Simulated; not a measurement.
The numbers below are computed, except where a source is named.
Q: These are the eigenvalues of the occupied orbitals of an atom or ion with whole-number occupations (Ry). Level of theory: scalar-relativistic Kohn-Sham, exchange-only LDA, spin-polarised, spherical densities, point nucleus (a radial shooting solver on a logarithmic mesh with Libxc functionals).

1s up: -8115.411
1s down: -8115.409
2s up: -1530.900
2s down: -1530.863
2p up: -1286.214
2p down: -1286.182
3s up: -406.9302
3s down: -406.9095
3p up: -338.6379
3p down: -338.6162
3d up: -277.5615
3d down: -277.5317
4s up: -124.9888
4s down: -124.9505
4p up: -102.5801
4p down: -102.5405
4d up: -79.43232
4d down: -79.38556
4f up: -54.65561
4f down: -54.60473
5s up: -49.61414
5s down: -49.41040
5p up: -42.19016
5p down: -41.95805
5d up: -33.94655

Which element is it, and in what charge state? The configuration may be excited. Open shells, if any, are filled with parallel spins first.

A: Z = 90, thorium, charge +20: Th20+ in [Xe] 4f14 5d2. The list shows which subshells hold electrons but not how many an open one holds; the 1s level, -4057.7 hartree, gives Z - s = 90.1 by -(Z - s)^2/2, which with screening and relativity narrows Z to a few neighbours, and the depths of the outer levels then fix element, charge and occupations together.

Cost: the run behind this needed 0.31 s (wall time) on one thread (processor not recorded).
